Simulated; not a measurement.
Species: Lr17+. Configuration: [Hg] 5f6 (the NIST ground configuration).

Calculated with a radial shooting solver on a logarithmic mesh with Libxc functionals: Dirac Kohn-Sham, relativistic LDA (MacDonald-Vosko exchange, VWN5 correlation), spin-unpolarised, spherical densities, finite nucleus; open shells fill j = l - 1/2 first; Fermi nuclear charge, rms radius 5.95 fm (estimated from 0.836 A^(1/3) + 0.57 fm).

Energy parts (hartree):
part                       energy
total                 -37511.7649
kinetic                49111.9060
electron-nucleus      -98777.0374
Hartree                12608.9630
exchange-correlation    -455.5964

Orbitals (lengths in bohr, moments of r in powers of bohr; <r^-3> diverges for s and p1/2; r(max) is where P^2 peaks; r(90%) holds 90 % of the orbital's charge):
| orbital | occ. | eigenvalue (hartree) | r(90%) | <r^-3> | r(max) | <r> |
|---|---|---|---|---|---|---|
| 1s1/2 | 2 | -5597.351 | 0.0216 | - | 0.006544 | 0.01150 |
| 2s1/2 | 2 | -1104.820 | 0.0756 | - | 0.04069 | 0.04731 |
| 2p1/2 | 2 | -1072.033 | 0.0647 | - | 0.02792 | 0.03757 |
| 2p3/2 | 4 | -825.5380 | 0.0803 | 53060 | 0.03835 | 0.04935 |
| 3s1/2 | 2 | -298.5704 | 0.184 | - | 0.1157 | 0.1239 |
| 3p1/2 | 2 | -283.1408 | 0.176 | - | 0.1061 | 0.1154 |
| 3p3/2 | 4 | -224.5908 | 0.205 | 13860 | 0.1265 | 0.1364 |
| 3d3/2 | 4 | -200.4764 | 0.182 | 2502 | 0.09625 | 0.1168 |
| 3d5/2 | 6 | -189.4177 | 0.189 | 1790 | 0.1015 | 0.1227 |
| 4s1/2 | 2 | -90.33372 | 0.382 | - | 0.2559 | 0.2664 |
| 4p1/2 | 2 | -83.04642 | 0.381 | - | 0.2506 | 0.2627 |
| 4p3/2 | 4 | -66.87451 | 0.436 | 3903 | 0.2888 | 0.3023 |
| 4d3/2 | 4 | -55.42206 | 0.435 | 679.0 | 0.2748 | 0.2947 |
| 4d5/2 | 6 | -52.57996 | 0.451 | 470.3 | 0.2852 | 0.3058 |
| 4f5/2 | 6 | -37.42821 | 0.438 | 124.4 | 0.2358 | 0.2864 |
| 4f7/2 | 8 | -36.61824 | 0.446 | 114.5 | 0.2403 | 0.2917 |
| 5s1/2 | 2 | -30.83327 | 0.749 | - | 0.5149 | 0.5323 |
| 5p1/2 | 2 | -27.71901 | 0.772 | - | 0.5229 | 0.5445 |
| 5p3/2 | 4 | -23.24237 | 0.876 | 1086 | 0.5956 | 0.6202 |
| 5d3/2 | 4 | -18.60993 | 0.946 | 170.1 | 0.6213 | 0.6593 |
| 5d5/2 | 6 | -17.90933 | 0.977 | 116.8 | 0.6425 | 0.6815 |
| 6s1/2 | 2 | -13.63514 | 1.40 | - | 0.9942 | 1.014 |
| 5f5/2 | 6 | -12.41880 | 1.14 | 23.81 | 0.7022 | 0.7761 |
| 5f7/2 | 0 | -12.26716 | 1.16 | 21.86 | 0.7129 | 0.7872 |

The highest occupied level is 5f5/2 at -337.93 eV. The electron density at the nucleus is 1.542e+07 e/bohr^3.

Time and hardware: the run behind this took 0.16 s of wall time on one thread (processor not recorded).
